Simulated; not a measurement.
C2H3NSi, SMILES `[C-]#[N+][C][SiH3]` (lower triplet) (charge 0, multiplicity 3). This triplet lies 0.57 eV below the relaxed singlet at the level B3LYP/cc-pVTZ // PBE0-D3(BJ)/def2-TZVP.

Level of theory: LC-ωPBE/cc-pVTZ // PBE0-D3(BJ)/def2-TZVP run with an electronic-structure code.

Input:
```yaml
crystal:
  periodic: [false, false, false]
  atoms:
    - { symbol: C, position_ang: [3.071077, -0.572734, -0.163326] }
    - { symbol: N, position_ang: [1.894342, -0.387078, 0.039191] }
    - { symbol: C, position_ang: [0.676386, -0.206399, 0.301959] }
    - { symbol: Si, position_ang: [-1.068299, 0.210738, 0.007636] }
    - { symbol: H, position_ang: [-1.738993, 0.280281, 1.325915] }
    - { symbol: H, position_ang: [-1.687888, -0.847813, -0.828587] }
    - { symbol: H, position_ang: [-1.146625, 1.523007, -0.682787] }
basis:
  gaussian: { orbitals: cc-pVTZ }
hamiltonian:
  xc: lc_wpbe
magnetization:
  spin_polarized: true
  initial_magnetization: 2
```

Output:

```
Functional definition: LC-wPBE
958 factors; their error is unknown
301 factors; integrals over basis functions are off by at most 6.1e-5 eV
mean field evaluation 1: about -11479.8904 eV, gradient 1.9e1 eV
mean field evaluation 2: about -11481.0787 eV, gradient 1.4e1 eV
mean field evaluation 4: about -11481.9016 eV, gradient 1.5e0 eV
mean field evaluation 8: about -11481.9001 eV, gradient 1.2e-1 eV
mean field evaluation 16: about -11481.9003 eV, gradient 2.0e-4 eV
mean field -11481.90026323 eV, -421.9520519621 hartree, gradient 5.0e-5 eV, S^2 2.059431; 0 other end points of the search recorded, 0 dependent functions left out
reference -11481.90026324 eV, -421.9520519624 hartree; 19, 17 occupied and 147, 149 virtual orbitals, 958 factors
Total energy: -11481.90026324 eV, -421.9520519624 hartree
```
